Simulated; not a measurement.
Reaction (redistribution): `[OH][Al]([Cl])[Br]` + `C[O][GaH][CH3]` → `C[O][Al]([OH])[Br]` + `[CH3][GaH][Cl]`

Gas-phase electronic energies from the program, PBE0-D4/def2-TZVP geometries. CCSD(T)/CBS adds triple-zeta CCSD(T) − MP2 to the extrapolated MP2 energy (def2 sets, frozen cores). Functionals use def2-TZVPP. B3LYP here is the variant with VWN-RPA as its local correlation; programs differ in this. For Br, Ga outer-core shells are correlated without core-valence functions, which leaves a few kJ/mol of doubt a bond. Scalar relativity is left out up to krypton. One conformer a species, not always the lowest.

CCSD(T)/CBS gives -0.41 eV.

Problem. Another level gave -0.43 eV. Which?
A. SCS-MP2/def2-TZVPP
B. B3LYP/def2-TZVPP
C. revPBE-D4/def2-TZVPP
D. BHLYP/def2-TZVPP

Solution. A. SCS-MP2/def2-TZVPP -0.43, revPBE-D4 -0.37, B3LYP -0.48, BHLYP -0.53 eV.

Largest T1 diagnostic among the species: 0.014.

From BLYP to BHLYP (50 % exact exchange), in def2-TZVPP and without D4, ΔE moves by −0.09 eV. In def2-TZVPP, CCSD(T) changes the Hartree–Fock value by +0.17 eV (the triples alone add +0.03 eV) and MP2 changes it by +0.17 eV. At CCSD(T), def2-SVP lies +0.04 eV from the extrapolated value and def2-TZVPP −0.00 eV.

CCSD(T)/CBS has its own doubt, a few kJ/mol and more with outer-core shells, so smaller differences from it don't rank the levels.

Wall times of runs on species here (5 to 11 atoms): revPBE-D4/def2-TZVPP single point (4 runs), 1.7 to 3.7 s each; PBE0-D4/def2-TZVPP single point (4 runs), 2.5 to 6 s each; PBE0-D4/def2-TZVP relaxation (4 runs), 18 to 72 s each; PBE0-D4/def2-TZVP vibrational analysis (4 runs), 74 s to 2.7 min each. They ran on 2 to 4 threads of Intel Xeon at 2.6 GHz (where recorded). Some hosts were shared, and the program was a development build.
